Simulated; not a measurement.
One change: `CC(C)[NH][Zr]([Cl])([Cl])[Cl]` becomes `CC(C)[NH][Hf]([Cl])([Cl])[Cl]`.

PBE0-D4/def2-TZVP geometries, multiplicity 1. Each molecule was computed in one conformer, which needn't be the lowest.

Elements past krypton have def2 core potentials. Outer-core shells of Hf, Zr are correlated without core-valence functions. Spin–orbit coupling is left out.

| property | `CC(C)[NH][Zr]([Cl])([Cl])[Cl]` |
| --- | --- |
| HOMO energy (B3LYP/def2-TZVPP) / eV | -7.46 |
| LUMO energy (ωB97M-V/def2-TZVPP) / eV | 0.08 |
| vertical ionisation energy (CCSD(T)/def2-TZVPP) / eV | 9.50 |
| LUMO energy (PBE/def2-TZVPP) / eV | -2.86 |
| size of the dipole moment (PBE/def2-TZVPP) / D | 3.57 |
| zero-point energy (PBE0-D4/def2-TZVP) / kJ/mol | 298.4 |

**Question.** Give the same properties after the change, and the shifts. (Estimate.)

**Answer.** The program gave:
```tsv
property	`CC(C)[NH][Hf]([Cl])([Cl])[Cl]`	shift
HOMO energy (B3LYP/def2-TZVPP) / eV	-7.37	0.09
LUMO energy (ωB97M-V/def2-TZVPP) / eV	0.59	0.51
vertical ionisation energy (CCSD(T)/def2-TZVPP) / eV	9.45	-0.05
LUMO energy (PBE/def2-TZVPP) / eV	-2.38	0.48
size of the dipole moment (PBE/def2-TZVPP) / D	3.33	-0.24
zero-point energy (PBE0-D4/def2-TZVP) / kJ/mol	297.9	-0.5
```

With PBE0 the HOMO rises by 0.09 eV and the LUMO rises by 0.51 eV, so the gap widens by about 0.42 eV. PBE moves the HOMO by 0.10 eV and ωB97M-V by 0.09 eV. Dipoles are sizes alone; their direction can turn.

B3LYP here is the variant with VWN-RPA as its local correlation; programs differ in this.

Positive LUMOs are unbound, so they and the gaps depend on the basis.

Wall-clock times of runs on species here (16 atoms): PBE0-D4/def2-TZVPP single point (2 runs), 2.8 to 10 s each; wB97M-V/def2-TZVPP single point (2 runs), 8 to 17 s each; CCSD(T)/def2-TZVPP single point (2 runs), 31 to 34 s each; PBE0-D4/def2-TZVP vibrational analysis (2 runs), 3.8 min each. They ran on one NVIDIA H100 GPU, with 4 to 5 threads of AMD EPYC 7R13. The hosts and some GPUs were shared, so the times are rough. The program was a development build.
